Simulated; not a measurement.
Reactions of C$_{4}$H$_{8}$F$_{2}$O$_{2}$Si$_{2}$ (`CO[SiH](F)C#C[SiH](F)OC`).

Isolated molecules relaxed with PBE0-D4/def2-TZVP; ΔE leaves out vibrations. CBS: MP2 limit from def2 TZ/QZ plus the TZ coupled-cluster correction, frozen cores. This one scheme is used for every species. Functionals use def2-TZVPP. For Se outer-core shells are correlated without core-valence functions, which leaves a few kJ/mol of doubt a bond. Scalar relativity is left out up to krypton. One conformer a species, not always the lowest.

| reaction | CCSD(T)/CBS(def2) (kcal/mol) |
| --- | --- |
| `CO[Si@H](F)C#C[Si@@H](F)OC` + H₂Se → `CO[SiH](F)[SeH]` + `C#C[SiH](F)OC` | ? |
| `CO[Si@H](F)C#C[Si@@H](F)OC` + NH₃ → `CO[SiH](N)F` + `C#C[SiH](F)OC` | -6.7 |
| `CO[Si@H](F)C#C[Si@@H](F)OC` + CH₃SH → `CO[SiH](F)SC` + `C#C[SiH](F)OC` | -5.4 |
| `CO[Si@H](F)C#C[Si@@H](F)OC` + `O[SiH3]` → `CO[SiH](F)O[SiH3]` + `C#C[SiH](F)OC` | -23.0 |
| `CO[Si@H](F)C#C[Si@@H](F)OC` + `CC[SiH2]F` → `CO[SiH](F)CC[SiH2]F` + `C#C[SiH](F)OC` | 10.7 |

(1) Fill in the missing values. (Best estimate.)

Largest T1 diagnostic: 0.012, for `C#C[SiH](F)OC`.

Results:

(1) The program gave: `CO[Si@H](F)C#C[Si@@H](F)OC` + H₂Se → `CO[SiH](F)[SeH]` + `C#C[SiH](F)OC`: -4.9 kcal/mol.

Wall-clock times of runs on species here: PBE0-D4/def2-TZVP vibrational analysis (8 runs), 4.5 s to 3.2 min each. They ran on 2 to 4 threads of various AMD EPYC, Arm Neoverse and Intel Xeon processors (where recorded), plus one NVIDIA H100 GPU for one of the runs. Some shared hosts and GPUs; development build.
